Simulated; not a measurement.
# Ligand exchange: C2H8O2Si + SiH3(SiH3) → CH8O2Si2 + SiH3(CH3)

Species: C2H8O2Si `CO[SiH](C)O`, singlet; SiH3(SiH3) (disilane), singlet; CH8O2Si2 `C[SiH](O)O[SiH3]`, singlet; SiH3(CH3), singlet. The partners trade CH3 for SiH3: O–CH3 and Si–SiH3 bonds give way to O–SiH3 and Si–CH3.

Shapes, held fixed at every level: PBE0-D4/def2-TZVP. Flexible molecules stand in one conformer, not always the lowest. Programs: an electronic-structure code. Electronic energies: no zero-point or thermal term.

Question: Estimate ΔE of this reaction.

Answer: The highest level, CCSD(T)/CBS estimate, gives ΔE = -203.2 kJ/mol; the levels span -214.3 to -173.6. The column of differences is taken from that level and isn't an error. No measured value is set beside it here. The CBS estimate extrapolates MP2 from def2-TZVPP and def2-QZVPP and adds CCSD(T) − MP2 in the triple-zeta set, cores frozen.

| level | kind | ΔE (kJ/mol) | less CCSD(T)/CBS estimate |
| --- | --- | --- | --- |
| PBE-D4/def2-TZVPP | GGA | -173.6 | +29.6 |
| r2SCAN-D4/def2-TZVPP | meta-GGA | -194.9 | +8.3 |
| wB97M-V/def2-TZVPP | range-separated hybrid | -203.2 | 0.0 |
| wB97X-V/def2-TZVPP | range-separated hybrid | -193.4 | +9.8 |
| MP2/def2-TZVPP | perturbation theory | -214.3 | -11.1 |
| CCSD/def2-TZVPP | coupled cluster or CI | -202.1 | +1.1 |
| CCSD(T)/CBS estimate | coupled cluster or CI | -203.2 | 0.0 |

Run times: 22 of the runs behind this (inputs of 8 to 13 atoms) took 0.75 to 20 s of wall time each (median 4.5 s), on 2 to 4 threads of AMD EPYC 7R13 or Arm Neoverse V2 (where recorded), plus one NVIDIA H100 GPU for 10 of the runs. Some hosts and some GPUs were shared, so the times are rough. The program was a development build.
